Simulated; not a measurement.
Harmonic frequencies (cm⁻¹) at PBE0-D4/def2-TZVP from the program: 65, 87, 130, 225, 370, 486, 525, 636, 687, 792, 886, 934, 937, 944, 986, 1094, 1234, 1398, 1968, 2205, 2210, 2217, 2599, 3175.

Each molecule was computed in one conformer, which needn't be the lowest.

Problem. Which molecule is it?
A. `F/C=N\B[SiH3]`
B. `BBC=C`
C. `[F][Ge]1([SH])[CH2][NH]1`
D. `BC#[C][Zn][CH2][SeH]`

Solution. A.

Wall times of runs on species here: PBE0-D4/def2-TZVP vibrational analysis (4 runs), 1.8 to 2.8 min each. They ran on 2 to 4 threads of AMD EPYC 7R13 or Arm Neoverse V1, plus one NVIDIA H100 GPU for one of the runs. Shared hosts and GPUs; development build.
